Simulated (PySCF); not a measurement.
C4H11As, charge -1, doublet, at the geometry of the source list (a state made from the parent by changing its charge; the spin is typed, not shown lowest) (in this run its highest filled SCF level lies above zero, so its values depend strongly on the basis, on diffuse functions most of all); WB97X/STO-3G (PySCF).

The PySCF input:
```python
from pyscf import gto, scf, dft

mol = gto.M(
    atom='''
C    -0.08740000    1.16880000    0.76160000
C     0.00820000   -0.09490000   -0.08360000
C    -0.10500000   -1.32450000    0.81330000
C    -1.10940000   -0.10710000   -1.12230000
As    1.77300000   -0.19690000   -1.06620000
H    -1.03760000    1.20090000    1.29690000
H    -0.02260000    2.05890000    0.13380000
H     0.71770000    1.20280000    1.49660000
H    -0.02570000   -2.24060000    0.22260000
H    -1.05540000   -1.33510000    1.34390000
H     0.69840000   -1.32720000    1.55240000
H    -1.06060000   -1.01630000   -1.72710000
H    -1.01950000    0.75420000   -1.78950000
H    -2.08880000   -0.06700000   -0.64170000
H     1.81890000    1.27520000   -1.36110000
H     2.59580000    0.04890000    0.17040000
''',
    basis='sto-3g',
    charge=-1,
    spin=1,
    verbose=4,
)

mf = dft.UKS(mol)
mf.xc = 'wb97x'
mf.grids.atom_grid = (30, 110)
mf.kernel()
```

It wrote (shortened):

```
PySCF version 2.14.0

[INPUT] verbose = 4
[INPUT] num. atoms = 16
[INPUT] num. electrons = 69
[INPUT] charge = -1
[INPUT] spin (= nelec alpha-beta = 2S) = 1
[INPUT] symmetry False subgroup None
[INPUT] Mole.unit = angstrom
[INPUT] Symbol           X                Y                Z      unit          X                Y                Z       unit  Magmom
[INPUT]  1 C     -0.087400000000   1.168800000000   0.761600000000 AA   -0.165162063287   2.208711894392   1.439215416469 Bohr   0.0
[INPUT]  2 C      0.008200000000  -0.094900000000  -0.083600000000 AA    0.015495754221  -0.179335009221  -0.157981104014 Bohr   0.0
[INPUT]  3 C     -0.105000000000  -1.324500000000   0.813300000000 AA   -0.198421243079  -2.502942251986   1.536914257109 Bohr   0.0
[INPUT]  4 C     -1.109400000000  -0.107100000000  -1.122300000000 AA   -2.096462162592  -0.202389667941  -2.120839629599 Bohr   0.0
[INPUT]  5 As     1.773000000000  -0.196900000000  -1.066200000000 AA    3.350484418854  -0.372087073927  -2.014825994011 Bohr   0.0
[INPUT]  6 H     -1.037600000000   1.200900000000   1.296900000000 AA   -1.960779826849   2.269372102990   2.450785810948 Bohr   0.0
[INPUT]  7 H     -0.022600000000   2.058900000000   0.133800000000 AA   -0.042707810415   3.890757117867   0.252845355467 Bohr   0.0
[INPUT]  8 H      0.717700000000   1.202800000000   1.496600000000 AA    1.356256439600   2.272962582627   2.828164118024 Bohr   0.0
[INPUT]  9 H     -0.025700000000  -2.240600000000   0.222600000000 AA   -0.048565961401  -4.234120354700   0.420653035328 Bohr   0.0
[INPUT] 10 H     -1.055400000000  -1.335100000000   1.343900000000 AA   -1.994416951866  -2.522973348907   2.539602938803 Bohr   0.0
[INPUT] 11 H      0.698400000000  -1.327200000000   1.552400000000 AA    1.319784725396  -2.508044512523   2.933610835775 Bohr   0.0
[INPUT] 12 H     -1.060600000000  -1.016300000000  -1.727100000000 AA   -2.004243527714  -1.920528660395  -3.263745989736 Bohr   0.0
[INPUT] 13 H     -1.019500000000   0.754200000000  -1.789500000000 AA   -1.926575783994   1.425231443147  -3.381664899909 Bohr   0.0
[INPUT] 14 H     -2.088800000000  -0.067000000000  -0.641700000000 AA   -3.947259928992  -0.126611650346  -1.212637254133 Bohr   0.0
[INPUT] 15 H      1.818900000000   1.275200000000  -1.361100000000 AA    3.437222847971   2.409778754045  -2.572106228146 Bohr   0.0
[INPUT] 16 H      2.595800000000   0.048900000000   0.170400000000 AA    4.905351074146   0.092407607491   0.322009331626 Bohr   0.0

nuclear repulsion = 368.309167016023
number of shells = 31
number of NR pGTOs = 147
number of NR cGTOs = 49
basis = sto-3g
ecp = {}

******** <class 'pyscf.dft.uks.UKS'> ********
method = UKS
initial guess = minao
damping factor = 0
level_shift factor = 0
DIIS = <class 'pyscf.scf.diis.CDIIS'>
diis_start_cycle = 1
diis_space = 8
diis_damp = 0
SCF conv_tol = 1e-09
SCF conv_tol_grad = None
SCF max_cycles = 50
direct_scf = True
direct_scf_tol = 1e-13
number electrons alpha = 35  beta = 34
XC library pyscf.dft.libxc version 7.1.2
    S. Lehtola, C. Steigemann, M. J. T. Oliveira, and M. A. L. Marques,  SoftwareX 7, 1–5 (2018)
XC functionals = wb97x
    J.-D. Chai and M. Head-Gordon,  J. Chem. Phys. 128, 084106 (2008)
radial grids:
    Treutler-Ahlrichs [JCP 102, 346 (1995); DOI:10.1063/1.469408] (M4) radial grids

becke partition: Becke, JCP 88, 2547 (1988); DOI:10.1063/1.454033
pruning grids: <function nwchem_prune>
grids dens level: 3
symmetrized grids: False
atomic radii adjust function: <function treutler_atomic_radii_adjust>
User specified grid scheme (30, 110)
small_rho_cutoff = 0
Set gradient conv threshold to 3.16228e-05
tot grids = 39432
init E= -2365.41813090158

cycle= 1 E= -2367.33925099344  delta_E= -1.92  |g|= 0.432  |ddm|= 3.57
cycle= 2 E= -2367.48377481298  delta_E= -0.145  |g|= 0.143  |ddm|= 1.04
cycle= 3 E= -2367.49977704027  delta_E= -0.016  |g|= 0.0374  |ddm|= 0.357
cycle= 4 E= -2367.50080846566  delta_E= -0.00103  |g|= 0.00778  |ddm|= 0.0645
cycle= 5 E= -2367.5009379396  delta_E= -0.000129  |g|= 0.00266  |ddm|= 0.0445
cycle= 6 E= -2367.50095377327  delta_E= -1.58e-05  |g|= 0.00123  |ddm|= 0.0159
cycle= 7 E= -2367.50095831686  delta_E= -4.54e-06  |g|= 0.000438  |ddm|= 0.0103
cycle= 8 E= -2367.50095907031  delta_E= -7.53e-07  |g|= 0.000111  |ddm|= 0.00494
cycle= 9 E= -2367.50095911787  delta_E= -4.76e-08  |g|= 2.7e-05  |ddm|= 0.00129
cycle= 10 E= -2367.50095912036  delta_E= -2.49e-09  |g|= 1.17e-05  |ddm|= 0.000266
cycle= 11 E= -2367.50095912076  delta_E= -3.96e-10  |g|= 4.67e-06  |ddm|= 0.0001
Extra cycle  E= -2367.50095912085  delta_E= -9.19e-11  |g|= 2.95e-06  |ddm|= 3.42e-05
converged SCF energy = -2367.50095912085  <S^2> = 0.75334118  2S+1 = 2.0033384
```
